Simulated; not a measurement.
Two structures of CH$_{9}$ClSi$_{2}$, singlet, reached by relaxing down either side of one saddle point (PBE0-D4/def2-TZVP). Energies are electronic, without zero-point energy. Basis: def2-TZVPP and def2-QZVPP; cores frozen in the correlated methods. Extrapolation: Hartree–Fock as exp(−7.88 √X), correlation as X^−2.97. First:

```
13
angstrom
Si 0.1334 -1.5468 -0.8815
Cl 2.0145 -0.8783 -1.4117
H -0.0254 -2.9173 -1.4309
H -0.8637 -0.6544 -1.5230
Si -0.0419 -1.5345 1.4499
H 0.7551 1.9157 -0.5682
C -0.1940 2.4273 -0.4091
H 0.2058 -0.1658 1.9706
H -1.4085 -1.9716 1.8450
H 0.9567 -2.4718 2.0267
H -0.0167 3.4977 -0.3069
H -0.6647 2.0518 0.4995
H -0.8503 2.2481 -1.2605
```

Second:

Si1  (-0.566, -0.339, -0.670)
Cl2  (3.185, 0.842, -0.438)
H3  (0.601, -0.636, -1.564)
H4  (-1.755, -0.934, -1.341)
Si5  (-0.202, -1.405, 1.381)
H6  (2.263, 0.174, -1.035)
C7  (-0.757, 1.516, -0.489)
H8  (1.015, -0.858, 2.039)
H9  (-1.368, -1.183, 2.281)
H10  (-0.026, -2.869, 1.186)
H11  (0.139, 1.953, -0.043)
H12  (-1.608, 1.752, 0.153)
H13  (-0.921, 1.986, -1.460)
(Å)

Problem. Which bonds change from the first to the second?

Solution. Si₂H₅Cl ([SiH3][SiH2][Cl]) + CH₄ → CH₈Si₂ ([CH3][SiH2][SiH3]) + HCl; bonds formed: Si1–C7, Cl2–H6; bonds broken: Si1–Cl2, H6–C7.

Problem. Give the saddle point's structure and its height above each. (To be estimated.)

Solution. By the calculation: 261.4 kJ/mol above the first and 164.1 kJ/mol above the second (CCSD(T) at an estimated basis limit (MP2 extrapolated from triple and quadruple zeta, plus CCSD(T) − MP2 in triple zeta)).
Si1  (-0.377, -0.498, -0.623)
Cl2  (2.243, -0.142, -0.330)
H3  (0.045, -1.070, -1.915)
H4  (-1.848, -0.239, -0.782)
Si5  (0.034, -1.493, 1.438)
H6  (0.778, 0.901, -0.553)
C7  (-0.189, 1.648, -0.692)
H8  (0.472, -0.428, 2.373)
H9  (-1.237, -2.078, 1.962)
H10  (1.046, -2.561, 1.292)
H11  (0.585, 2.425, -0.663)
H12  (-0.861, 1.818, 0.147)
H13  (-0.691, 1.717, -1.655)
(Å)

The T1 diagnostic stays at or below 0.012.

Labels in which every atom is bracketed show which atoms are joined, not bond orders.

For scale, one of the runs: CCSD(T)/def2-TZVPP, 283 basis functions, launched by `dft run in.yaml --threads 8 --pin off --events-out ev --progress --plain --max-ram 19148MiB`. Time: 76 s of wall clock on 8 CPU threads of an Intel Xeon Platinum 8488C; the host was shared. Peak host memory: 7.6 GiB.
